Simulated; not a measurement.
Input (CCSDT(Q)/def2-SVP):

Input:
```yaml
crystal:
  periodic: [false, false, false]
  atoms:
    - {symbol: Te, position_ang: [-0.03281567, 0.76981006, 0.66409353]}
    - {symbol: H, position_ang: [-0.19667483, 1.86739846, -0.57387796]}
    - {symbol: Ge, position_ang: [0.09829672, -1.19984957, -0.99367464]}
    - {symbol: H, position_ang: [-0.19653729, -2.45452391, -0.12414893]}
    - {symbol: H, position_ang: [-1.04586797, -1.04781117, -2.03724836]}
basis:
  gaussian:
    orbitals: def2-SVP
magnetization: {spin_polarized: true, initial_magnetization: 1}
correlation: {method: ccsdt_q, electrons: outside_noble_gas}
```

Output:

```
Functional definition: HF
integrals: 0.13 GiB planned
1424 factors; integrals over basis functions are off by at most 2.3e-7 eV
mean field: 0.56 GiB planned
mean field evaluation 1: about -63777.8210 eV, gradient 8.0e0 eV
mean field evaluation 2: about -63777.8606 eV, gradient 8.1e0 eV
mean field evaluation 4: about -63778.7099 eV, gradient 1.7e0 eV
mean field evaluation 8: about -63778.7603 eV, gradient 3.3e-1 eV
mean field evaluation 16: about -63778.7670 eV, gradient 1.7e-6 eV
mean field evaluation 32: about -63777.5143 eV, gradient 2.4e0 eV
mean field -63778.76700499 eV, -2343.8264566323 hartree, gradient 1.7e-6 eV, S^2 0.760298; 1 other end points of the search recorded, 0 dependent functions left out
determinant -63778.76700499 eV, -2343.8264566323 hartree, with singles and doubles -63784.74082693 eV, -2344.0459905394 hartree
determinant -63776.10534924 eV, -2343.7286425877 hartree, with singles and doubles -63782.21170538 eV, -2343.9530470367 hartree
23 core orbitals not correlated
reference -63778.76700499 eV, -2343.8264566323 hartree; 7, 6 occupied and 43, 44 virtual orbitals, 1424 factors
second order -5.00819212 eV of doubles, -0.00000000 eV of singles
coupled cluster: 1.25 GiB planned
cycle   1  -5.68235714 eV  change   -6.7e-1 eV  update   8.3e-2
cycle   2  -6.06738596 eV  change   -3.9e-1 eV  update   3.6e-2
cycle   3  -6.17457991 eV  change   -1.1e-1 eV  update   2.2e-2
cycle   4  -6.16935491 eV  change    5.2e-3 eV  update   1.1e-2
cycle   5  -6.17493754 eV  change   -5.6e-3 eV  update   7.0e-3
cycle   6  -6.17661891 eV  change   -1.7e-3 eV  update   3.8e-3
cycle   7  -6.17630162 eV  change    3.2e-4 eV  update   1.6e-3
cycle   8  -6.17744086 eV  change   -1.1e-3 eV  update   7.3e-4
cycle   9  -6.17759258 eV  change   -1.5e-4 eV  update   2.9e-4
cycle  10  -6.17729459 eV  change    3.0e-4 eV  update   1.4e-4
cycle  11  -6.17733947 eV  change   -4.5e-5 eV  update   7.4e-5
cycle  12  -6.17738529 eV  change   -4.6e-5 eV  update   3.7e-5
cycle  13  -6.17742239 eV  change   -3.7e-5 eV  update   2.0e-5
cycle  14  -6.17743035 eV  change   -8.0e-6 eV  update   1.0e-5
cycle  15  -6.17742215 eV  change    8.2e-6 eV  update   5.1e-6
cycle  16  -6.17742027 eV  change    1.9e-6 eV  update   2.6e-6
cycle  17  -6.17742022 eV  change    4.8e-8 eV  update   1.4e-6
perturbative correction -0.01095342 eV, -0.0004025306 hartree
Total energy: -63784.95537862 eV, -2344.0538751688 hartree
```
